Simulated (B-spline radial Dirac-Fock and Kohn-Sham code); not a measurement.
# Rn²⁸⁺: eigenvalues, ΔSCF and the reference

System: Rn²⁸⁺, [Kr] 4d10 4f12.

The density-functional columns are spherical, spin-unpolarised Dirac-Kohn-Sham results without Breit or QED terms: −ε is minus the orbital energy of the initial state and ΔSCF the difference of two total energies. The reference in the last column comes from Dirac-Fock energy differences between relaxed states, corrected for Breit and QED terms. All numbers are from a B-spline atomic structure program, in eV; a selection of levels is shown. The Kohn-Sham columns are given as differences from the reference. For the 1s level of heavy atoms much of the gap between ΔSCF and the reference is the Breit and QED part, -581.5 eV here; for other levels the error of the functional can be larger.

```tsv
level	LDA −ε − DF	LDA ΔSCF − DF	Dirac-Fock
K	-134.1	+573.9	99259.6
L1	-193.7	-46.7	18908.2
L2	-130.9	+56.0	18186.1
L3	-159.7	-6.0	15465.1
M1	-117.2	-63.1	5315.6
M2	-95.5	-38.0	4992.0
M3	-95.8	-43.8	4368.2
M4	-72.8	-12.7	3850.4
M5	-75.1	-17.0	3721.7
N1	-65.9	-36.3	1889.5
N2	-56.5	-26.8	1746.0
N3	-55.8	-28.0	1581.5
N4	-41.8	-13.8	1348.7
N5	-41.9	-14.4	1317.3
N6,7	-27.1	+1.1	1013.1
```

Values without a named source are computed, but for edge energies of neutral atoms, which are taken from tables.
